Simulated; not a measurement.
Two structures, one formula

The two ends of one reaction step of C$_{2}$H$_{7}$AlClN, singlet (PBE0-D4/def2-TZVP).

A:

Al1  (-1.083, 0.426, 0.635)
N2  (0.040, -0.552, -0.703)
C3  (1.231, -1.226, -0.146)
C4  (-0.929, 2.194, 0.412)
H5  (0.318, 0.169, -1.364)
Cl6  (-1.851, -1.180, 1.784)
H7  (-0.521, -1.223, -1.221)
H8  (0.904, -1.970, 0.579)
H9  (1.821, -1.710, -0.926)
H10  (1.841, -0.482, 0.366)
H11  (-0.350, 2.596, -0.419)
H12  (-1.421, 2.958, 1.003)
(Å)

B:

```
atom    x (Å)    y (Å)    z (Å)
 Al1  -1.1095   0.1078   0.2804
  N2  -0.0888  -1.2770  -0.1002
  C3   1.3167  -1.3022  -0.4425
  C4  -0.4932   1.9445   0.3041
  H5   0.5675   2.0327   0.0576
 Cl6  -3.1178  -0.3565   0.7225
  H7  -0.4955  -2.2006  -0.0908
  H8   1.9096  -1.8842   0.2729
  H9   1.4955  -1.7193  -1.4406
 H10   1.7216  -0.2872  -0.4426
 H11  -1.0572   2.5505  -0.4107
 H12  -0.6489   2.3916   1.2900
```

Basis: def2-TZVPP; cores frozen in the correlated methods. B3LYP uses VWN-RPA correlation.

**Question.** Which structure is lower at CCSD(T), and by how much? (Judge from chemistry; the value comes from the calculation.)

**Answer.** By the calculation: B, by 53.78 kcal/mol (electronic energy, against the other). By their contacts, A is C₂H₇AlClN ([CH2][Al]([Cl])[NH2][CH3]) and B is C₂H₇AlClN ([CH3][NH][Al]([CH3])[Cl]).

All methods give the same order:

| method | E(B) − E(A) (kcal/mol) |
| --- | --- |
| SPW92 | -51.11 |
| PBE-D4 | -51.87 |
| BLYP-D4 | -52.47 |
| r2SCAN-D4 | -54.17 |
| B97M-V | -54.71 |
| PBE0-D4 | -54.39 |
| B3LYP-D4 | -54.62 |
| r2SCAN0-D4 | -55.74 |
| BHLYP-D4 | -57.25 |
| CAM-B3LYP-D4 | -56.54 |
| wB97X-V | -56.81 |
| wB97M-V | -55.20 |
| B2PLYP | -55.05 |
| PBE-QIDH | -55.88 |
| RPA on PBE | -52.67 |
| HF | -60.03 |
| MP2 | -54.93 |
| CCSD | -55.26 |
| CCSD(T) | -53.78 |

No T1 diagnostic of these runs exceeds 0.012.

Labels in which every atom is bracketed show which atoms are joined, not bond orders.

For scale, one of the runs: CCSD(T)/def2-TZVPP, 275 basis functions, launched by `dft run in.yaml --threads 8 --pin off --events-out ev --progress --plain --max-ram 19148MiB`. The run took 2 min on 8 CPU threads of an Arm Neoverse V1 (shared host), with 7.3 GiB of host memory at its peak.
